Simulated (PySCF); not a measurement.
Predicted microwave data (PBE0/def2-SVPD in PySCF (dipole) on a GFN2-xTB geometry, gas phase) for one isomer of C6H10Si:

```
Rotational constants : A = 2599, B = 1430, C = 998.1 MHz
Dipole components    : |μa| = 0.82 D, |μb| = 0.18 D, |μc| = 0.49 D
Inertial defect      : -41.40 u·Å²
κ                    : -0.46
```

**Question.** Which candidate fits, each taken in the one conformer that was computed?
A. `[CH2:1]=[CH:2][C@@H:3]1[SiH2:4][C@H:5]1[CH:6]=[CH2:7]` with C1–C2–C3–Si4 48°, Si4–C5–C6–C7 47°
B. `[CH2:1]=[CH:2][SiH:3]([CH:4]=[CH2:5])[CH:6]=[CH2:7]` with C1–C2–Si3–C4 107°, C2–Si3–C4–C5 -10°, C2–Si3–C6–C7 109°
C. `[CH2:1]=[CH:2][C@H:3]1[CH:4]=[C:5]([SiH3:6])[CH2:7]1` with C1–C2–C3–C4 129°
D. `C(C(C)=C)#CC[SiH3]`
E. `[CH:1]#[C:2][CH2:3][SiH2:4]/[CH:5]=[CH:6]/[CH3:7]` with C2–C3–Si4–C5 64°, C3–Si4–C5–C6 -12°
F. `[CH3:1][C:2]#[C:3][CH:4]1[CH2:5][SiH2:6][CH2:7]1` with C3–C4–C5–Si6 132°, C4–C5–Si6–C7 -9°, C5–Si6–C7–C4 9°, C3–C4–C7–Si6 -132°

**Answer.** E. It is C#CC[SiH2]/C=C/C, an asymmetric top, point group C1. The candidates at the same level (rigid rotor, commonest isotopes):

| SMILES | A (MHz) | B (MHz) | C (MHz) | μa (D) | μb (D) | μc (D) | Δ (u·Å²) | point group | rotor |
| --- | --- | --- | --- | --- | --- | --- | --- | --- | --- |
| C=C[C@H]1C=C([SiH3])C1 | 8156 | 937.8 | 908.9 | 0.33 | 0.08 | 0.20 | -44.82 | C1 | near-prolate asymmetric top |
| C#CC[SiH2]/C=C/C | 2599 | 1430 | 998.1 | 0.82 | 0.18 | 0.49 | -41.40 | C1 | asymmetric top |
| C=C(C)C#CC[SiH3] | 5358 | 777.9 | 751.5 | 0.41 | 0.48 | 0.22 | -71.50 | C1 | near-prolate asymmetric top |
| C=C[SiH](C=C)C=C | 2040 | 2013 | 1293 | 0.01 | 0.01 | 0.65 | -108.00 | near C3 | – |
| CC#CC1C[SiH2]C1 | 6652 | 943.4 | 907.6 | 0.32 | 0.00 | 0.11 | -54.84 | near Cs | near-prolate asymmetric top |
| C=C[C@@H]1[SiH2][C@H]1C=C | 3534 | 1514 | 1258 | 0.00 | 0.64 | 0.00 | -75.14 | C2 | asymmetric top |

`CC#CC1C[SiH2]C1` has A 156 % too high; `C=C[SiH](C=C)C=C` has B 41 % too high; `C=C[C@H]1C=C([SiH3])C1` has A 214 % too high; `C=C[C@@H]1[SiH2][C@H]1C=C` has A 36 % too high; `C=C(C)C#CC[SiH3]` has A 106 % too high. No structure here is proved a minimum.

Run times: 6 timed runs behind this (TDDFT PBE0/def2-SVPD; inputs of 17 atoms) needed 36 s to 2.4 min of wall time each (median 82 s), on one thread of various Arm Neoverse and Intel Xeon processors (where recorded). Some hosts were shared with other jobs, which can slow a run.
